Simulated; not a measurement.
Reactions of C2H7NSn (`C[N]1[CH2][SnH2]1`).

Computed with an electronic-structure code on PBE0-D4/def2-TZVP structures; ΔE is electronic, products minus reactants. CCSD(T)/CBS adds triple-zeta CCSD(T) − MP2 to the extrapolated MP2 energy (def2 sets, frozen cores). This one scheme is used for every species, atoms too. No spin–orbit coupling; open shells (•) take unrestricted orbitals. Spin–orbit coupling would lower the free atoms: a little for C; strongly for Sn. def2 core potentials past Kr. For Ge, Se, Sn outer-core shells are correlated without core-valence functions, so the limit isn't a true one: a few kJ/mol of doubt a bond, and 10 to 20 or more in all where bonds break to atoms. Scalar relativity is left out up to krypton. Each species was taken in one conformer, which may not be the lowest.

```tsv
reaction	HF/CBS(def2) (kJ/mol)
`C[N]1[CH2][SnH2]1` → `[CH2]` (triplet) + `[CH2]1[NH][SnH2]1`	280
`C[N]1[CH2][SnH2]1` → 2 C• + 7 H• + N• + Sn•	2530
`C[N]1[CH2][SnH2]1` + `[CH3][Ge]([OH])([OH])[Cl]` → `C[O][Ge]([CH3])([OH])[Cl]` + `[CH2]1[NH][SnH2]1`	37
`C[N]1[CH2][SnH2]1` + `FB(Cl)[SeH]` → `C[Se]B(F)Cl` + `[CH2]1[NH][SnH2]1`	-6
```

(1) Give the CCSD(T)/CBS values in the same order. (An estimate is asked.)

Largest T1 diagnostic: 0.016, for `[CH2]1[NH][SnH2]1`.

Results:

(1) The calculation gave: 418, 3638, 37, -20 kJ/mol.

Wall-clock times of runs on species here (3 to 13 atoms): PBE0-D4/def2-TZVP relaxation (7 runs), 2.4 to 51 s each on 2 to 4 threads, plus one NVIDIA H100 GPU for one of the runs; PBE0-D4/def2-TZVP vibrational analysis (6 runs), 1.9 s to 3.1 min each on 2 to 4 threads. They ran on various AMD EPYC and Intel Xeon processors (where recorded). Some hosts and some GPUs were shared, and the program was a development build.
